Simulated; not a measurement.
Species: Db+. Configuration: [Rn] 5f14 6d2 7s1 6f1 (not the ground configuration). All-electron calculation, Dirac Kohn-Sham, BLYP, spin-unpolarised, spherical densities, finite nucleus; open shells fill j = l - 1/2 first; Fermi nuclear charge, rms radius 5.96 fm (estimated from 0.836 A^(1/3) + 0.57 fm). Program: a radial shooting solver on a logarithmic mesh with Libxc functionals.

Unscreened Slater integrals over Kohn-Sham orbitals (cm^-1). Large and small components are both included. Empty in this configuration: 6d5/2.

F0(6f5/2,6f5/2): 24778
F2(6f5/2,6f5/2): 13003
F4(6f5/2,6f5/2): 8470.7
F0(6f5/2,6d3/2): 31964
F2(6f5/2,6d3/2): 5375.2
G1(6f5/2,6d3/2): 2484.9
G3(6f5/2,6d3/2): 1490.2
F0(6f5/2,7s1/2): 31690
G3(6f5/2,7s1/2): 3145.7
F0(6f5/2,5f7/2): 32250
F2(6f5/2,5f7/2): 1318.0
F4(6f5/2,5f7/2): 261.18
G2(6f5/2,5f7/2): 148.17
G4(6f5/2,5f7/2): 113.40
G6(6f5/2,5f7/2): 88.115
F0(6f5/2,6d5/2): 31910
F2(6f5/2,6d5/2): 5906.8
F4(6f5/2,6d5/2): 2396.2
G1(6f5/2,6d5/2): 3053.2
G3(6f5/2,6d5/2): 1819.8
G5(6f5/2,6d5/2): 1267.0
F0(6d3/2,6d3/2): 93528
F2(6d3/2,6d3/2): 49257
F0(6d3/2,7s1/2): 78311
G2(6d3/2,7s1/2): 28847
F0(6d3/2,5f7/2): 117340
F2(6d3/2,5f7/2): 35379
G3(6d3/2,5f7/2): 13129
G5(6d3/2,5f7/2): 10079
F0(6d3/2,6d5/2): 90552
F2(6d3/2,6d5/2): 47532
G2(6d3/2,6d5/2): 47358
G4(6d3/2,6d5/2): 31347
F0(7s1/2,7s1/2): 70451
F0(7s1/2,5f7/2): 89295
G3(7s1/2,5f7/2): 4517.9
F0(7s1/2,6d5/2): 76799
G2(7s1/2,6d5/2): 31226
F0(5f7/2,5f7/2): 218150
F2(5f7/2,5f7/2): 109040
F4(5f7/2,5f7/2): 71692
F6(5f7/2,5f7/2): 52859
F0(5f7/2,6d5/2): 111030
F2(5f7/2,6d5/2): 31320
F4(5f7/2,6d5/2): 15442
G1(5f7/2,6d5/2): 13337
G3(5f7/2,6d5/2): 10786
G5(5f7/2,6d5/2): 8346.2
F0(6d5/2,6d5/2): 87884
F2(6d5/2,6d5/2): 46253
F4(6d5/2,6d5/2): 30586

Cost: the calculation behind this took 0.25 s of wall time on one thread (processor not recorded).
